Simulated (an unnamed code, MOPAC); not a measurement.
adamantane-like cage (HGe)3(phenylGe)O6, neutral singlet in the gas phase. 

Z-matrix (Å, degrees):
```
Ge
O 1 1.7840
Ge 2 1.7773 1 116.82
O 3 1.7794 2 105.87 1 56.88
O 3 1.7802 2 105.72 1 -54.91
Ge 5 1.7798 3 116.81 2 56.25
O 6 1.7777 5 105.72 3 -56.36
O 6 1.7792 7 105.87 1 -56.71
Ge 4 1.7808 3 116.24 2 -55.70
O 9 1.7753 4 105.80 3 55.18
H 6 1.5177 7 113.10 1 179.11
H 3 1.5177 2 113.13 1 -178.92
H 9 1.5177 10 113.33 1 179.84
C 1 1.9049 2 113.13 3 177.95
C 14 1.3997 1 119.74 2 -143.24
H 15 1.0929 14 119.95 1 0.69
C 15 1.3934 16 120.17 14 -179.51
H 17 1.0925 15 119.87 16 -0.51
C 17 1.3945 18 120.14 15 -179.82
H 19 1.0928 17 119.88 18 -0.17
C 19 1.3948 20 119.86 17 -179.76
H 21 1.0925 19 120.13 20 0.17
C 21 1.3931 22 119.87 19 -179.81
H 23 1.0930 21 119.94 22 0.49
```
Charge 0, multiplicity 1.

All levels are single points at this geometry (PBE0-D3(BJ)/def2-SVP); Pople sets use spherical d functions. Orbital energies aren't observables, and empty levels follow the basis.

PM7 in MOPAC gives dipole (D) = 0.11.

Question: Estimate the dipole (D) from each of these levels: B3LYP-D3(BJ)/def2-SVP in the unnamed code; PBE-D3(BJ)/def2-SVP in the unnamed code; AM1 in MOPAC; PM3 in MOPAC; PM6 in MOPAC.

Answer: 
| level | dipole (D) |
|---|---|
| B3LYP-D3(BJ)/def2-SVP in the unnamed code | 1.79 |
| PBE-D3(BJ)/def2-SVP in the unnamed code | 1.83 |
| AM1 in MOPAC | 0.20 |
| PM3 in MOPAC | 0.18 |
| PM6 in MOPAC | 0.46 |
